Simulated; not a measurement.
Values are calculated unless marked as measured or tabulated.
Es V, configuration [Xe] 4f14 5d10 5f9 6p6 6d2 (not the ground configuration). Code: a radial shooting solver on a logarithmic mesh with Libxc functionals. Model: scalar-relativistic Kohn-Sham, BLYP, spin-polarised, spherical densities, finite nucleus; open shells are filled with parallel spins first (spin-orbit coupling, left out, can overturn this in heavy ions); Fermi nuclear charge, rms radius 5.85 fm (estimated from 0.836 A^(1/3) + 0.57 fm).

X-ray form factor f0, the Fourier transform of the density (f0(0) = 95):

| sin(theta)/lambda (1/angstrom) | f0 (electrons) |
|---|---|
| 0.05 | 94.109 |
| 0.1 | 91.604 |
| 0.15 | 87.917 |
| 0.2 | 83.569 |
| 0.25 | 79.017 |
| 0.3 | 74.572 |
| 0.4 | 66.570 |
| 0.5 | 59.878 |
| 0.6 | 54.253 |
| 0.8 | 45.307 |
| 1 | 38.655 |
| 1.25 | 32.433 |
| 1.5 | 27.458 |
| 2 | 19.900 |

The run behind this took 0.46 s on one thread (processor not recorded).
